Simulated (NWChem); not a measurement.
System: BH₅S; SMILES of its parts B.S

Here is an NWChem input.

```
start job
memory heap 200 mb stack 900 mb global 1100 mb
geometry units angstroms noautosym nocenter noautoz
  B     -0.000234    -1.459283     0.007726
  H      1.014283    -1.673492     0.620853
  H     -1.018787    -1.673096     0.614280
  H      0.003499    -1.737669    -1.160703
  S     -0.000018     0.612592     0.059784
  H      0.983973     0.957951    -0.799299
  H     -0.978295     0.958292    -0.805659
end
basis spherical
  B library def2-svp
  H library def2-svp
  S library def2-svp
end
dft
  xc xcamb88 1.00 lyp 0.81 vwn_5 0.19 hfexch 1.00
  cam 0.33 cam_alpha 0.19 cam_beta 0.46
  iterations 150
end
property
  efieldgrad
end
task dft property
```

The geometry was optimised at B3LYP/6-31G* (spherical d).

Vzz is the largest principal value of the second derivative of the potential at the nucleus (NWChem prints the opposite sign); η is the asymmetry. Non-relativistic.

Atoms are numbered as in the input.

Q: Predict the main results of this run. (CAM-B3LYP/def2-SVP.) Quantities: Vzz B1 (a.u.); η B1; Vzz S5 (a.u.); η S5.

A: 
```json
{
  "Vzz B1 (a.u.)": "0.354",
  "η B1": "0.04",
  "Vzz S5 (a.u.)": "-2.141",
  "η S5": "0.60"
}
```
